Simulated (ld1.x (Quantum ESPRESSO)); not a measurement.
# Scattering properties, TM potential for Ac

```json
{"Element": "Ac (Z = 89)", "Generator": "ld1.x (Quantum ESPRESSO) 7.5", "Type": "norm-conserving Troullier–Martins (Kleinman–Bylander form)", "Functional": "PBE", "Relativity": "scalar-relativistic", "Frozen core": "[Xe] 4f14 5d10", "Valence charge": "11", "Reference configuration": "5f0 6s2 6p6 6d1 7s1.75 7p0.25", "Partial waves": "6s (bound): rc 1.55 bohr; 6p (bound): rc 3.25 bohr; 6d (bound): rc 2.55 bohr; 5f (bound, empty): rc 1.30 bohr", "Local potential": "all-electron potential smoothed inside 2.85 bohr (lloc = -2)", "Core correction": "Bessel-smoothed model core inside 0.95 bohr"}
```

Occupied shells without a wave of their own: 7p, 7s. They enter only through the test configuration that unscreens the potential, and ld1.x also counts them in the model core charge.

The phase is arctan(r·u′/u) with u = r·R(r), unwrapped; energies in Ry, scanned from -5 to 5 Ry. A pole is an energy at which the radial function vanishes at the test radius. The pseudo phase is shifted by a multiple of π to meet the all-electron one at the reference energy, and phase errors are pseudo minus all-electron; the curves can meet again beyond the range given. Levels narrower than the energy grid can be missing from the lists of poles.

```json
{"channel": "s", "radius (bohr)": "3.55", "reference energy (Ry)": "-3.01", "poles, all-electron": "-2.98, 1.41", "poles, pseudo": "-2.98, 0.47, 2.89", "unbroken range about the reference energy with phases within 0.05 rad": "below -0.8", "phase error 1 Ry above the reference energy (rad)": "-0.000"}
{"channel": "p", "radius (bohr)": "3.55", "reference energy (Ry)": "-1.50", "poles, all-electron": "-1.39, 2.69", "poles, pseudo": "-1.39, 2.33", "unbroken range about the reference energy with phases within 0.05 rad": "below 0.1", "phase error 1 Ry above the reference energy (rad)": "-0.006"}
{"channel": "d", "radius (bohr)": "3.55", "reference energy (Ry)": "-0.18", "poles, all-electron": "0.47, 4.73", "poles, pseudo": "0.47, 4.29", "unbroken range about the reference energy with phases within 0.05 rad": "below 1.7", "phase error 1 Ry above the reference energy (rad)": "-0.004"}
{"channel": "f", "radius (bohr)": "3.55", "reference energy (Ry)": "-0.02", "poles, all-electron": "0.11, 2.92", "poles, pseudo": "0.11, 3.40", "unbroken range about the reference energy with phases within 0.05 rad": "below 0.8", "phase error 1 Ry above the reference energy (rad)": "+0.093"}
```

The potential misses its own reference levels by up to 0.6 eV. ld1.x takes every shell without a wave as core, so the model core holds the 7p, 7s electrons as well and exchange and correlation see them twice. This cancels in the reference configuration, but the file is broken for other ones, and its errors say nothing about a proper core correction.

Phases in the d channel:

```tsv
E (Ry)	all-electron	pseudo
-5.00	1.441	1.441
-4.48	1.433	1.433
-3.96	1.424	1.424
-3.44	1.412	1.412
-2.92	1.397	1.397
-2.40	1.375	1.375
-1.88	1.343	1.343
-1.36	1.287	1.287
-0.84	1.148	1.147
-0.32	0.147	0.147
0.20	-1.436	-1.437
0.72	-1.644	-1.647
1.24	-1.772	-1.782
1.76	-1.990	-2.043
2.28	-3.020	-3.456
2.80	-4.299	-4.404
3.32	-4.539	-4.586
3.84	-4.630	-4.666
4.36	-4.684	-4.718
4.88	-4.723	-4.765
```

The calculation behind this took 3.5 s (wall time) on one thread (processor not recorded).
